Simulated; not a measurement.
Minus the highest occupied eigenvalue as an estimate of the ionisation energy, Tl40+ to Tl59+. The LB94 potential has the -1/r tail that LDA and GGA lack but no energy functional. Method: Dirac Kohn-Sham, LB94 model potential, spin-unpolarised, spherical densities, finite nucleus; open shells fill j = l - 1/2 first; Fermi nuclear charge, rms radius 5.4759 fm; computed with a radial shooting solver on a logarithmic mesh with Libxc functionals.

species	configuration	HOMO	-e(HOMO) (eV)	<r> (bohr)	IE, NIST (eV)	kind
Tl40+	[Kr] 4d5	4d5/2	1920.1	0.377	1920	theory
Tl41+	[Kr] 4d4	4d3/2	2012.6	0.368	2014	theory
Tl42+	[Kr] 4d3	4d3/2	2075.8	0.365	2075	theory
Tl43+	[Kr] 4d2	4d3/2	2139.6	0.363	2140	theory
Tl44+	[Kr] 4d1	4d3/2	2204.1	0.360	2202	theory
Tl45+	[Kr]	4p3/2	2450.7	0.371	2447	theory
Tl46+	[Ar] 3d10 4s2 4p5	4p3/2	2514.2	0.369	2508	theory
Tl47+	[Ar] 3d10 4s2 4p4	4p3/2	2578.1	0.367	2574	theory
Tl48+	[Ar] 3d10 4s2 4p3	4p3/2	2642.6	0.365	2635	theory
Tl49+	[Ar] 3d10 4s2 4p2	4p1/2	2870.9	0.341	2854	theory
Tl50+	[Ar] 3d10 4s2 4p1	4p1/2	2940.4	0.339	2925	theory
Tl51+	[Ar] 3d10 4s2	4s1/2	3121.7	0.343	3094	theory
Tl52+	[Ar] 3d10 4s1	4s1/2	3191.8	0.341	3165	semi-emp.
Tl53+	[Ar] 3d10	3d5/2	5210.9	0.159	5234	theory
Tl54+	[Ar] 3d9	3d5/2	5355.7	0.158	5371	theory
Tl55+	[Ar] 3d8	3d5/2	5502.1	0.157	5518	theory
Tl56+	[Ar] 3d7	3d5/2	5649.9	0.156	5674	theory
Tl57+	[Ar] 3d6	3d5/2	5799.2	0.155	5824	theory
Tl58+	[Ar] 3d5	3d5/2	5950.0	0.153	5969	theory
Tl59+	[Ar] 3d4	3d3/2	6219.7	0.148	6241	theory

Reference values: NIST Atomic Spectra Database (exp. = measured, semi-emp. = semi-empirical, theory = theoretical value adopted there). Spin polarisation and multiplet splitting are left out.

Beside tabulated values, note that spin-unpolarised runs miss the spin-polarisation part of the exchange energy of open shells.

Timing: 20 timed runs behind this needed 0.05 to 0.08 s of wall time each (median 0.07 s), on one thread (processor not recorded).
